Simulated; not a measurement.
Pulling on the Ge1–F2 bond in ClFGeH2 (SMILES [F][GeH2][Cl]) (multiplicity 1 held, fragments rigid). Energies count from the point at 1.741 Å.
Geometry at that point (charge 0, multiplicity 1):
| atom | x (Å) | y (Å) | z (Å) |
|---|---|---|---|
| Ge | -0.4872 | -0.2878 | 0.0418 |
| F | -1.1704 | 1.3135 | 0.0343 |
| Cl | 1.6442 | -0.0414 | -0.1076 |
| H | -0.8264 | -0.9112 | 1.3962 |
| H | -0.9993 | -0.9971 | -1.2124 |

R- and RO- levels are restricted; in cc, def2 and unpolarised 6-31G sets they are followed outwards from rest. Unrestricted levels (U-) break spin symmetry where that is lower. Curves can end on different states.

Cores are frozen in the correlated methods. Filled d and f shells under p-block atoms count as core.

Programs: an electronic-structure code with Gaussian orbitals.

Problem. One of these levels gives 127.71 kcal/mol for the energy at R = 5.571 Å. Name it.
(A) U-SCS-MP2/def2-SVP
(B) R-MP2/def2-SVP
(C) R-CCSD(T)/def2-SVP

Solution. A, U-SCS-MP2/def2-SVP. The others give 154.12 (R-MP2/def2-SVP), -97.16 (R-CCSD(T)/def2-SVP). The negative value is a failure of restricted coupled cluster, whose curve turns over as the bond breaks, and is not the true energy of the stretched bond.

Doubts at one or more of the structures used: a restricted determinant that unrestricted orbitals would lower (R-MP2/def2-SVP, R-CCSD(T)/def2-SVP); a spin-contaminated determinant (U-SCS-MP2/def2-SVP); other coupled-cluster roots lie near (R-CCSD(T)/def2-SVP); T1 above 0.05 (R-CCSD(T)/def2-SVP).
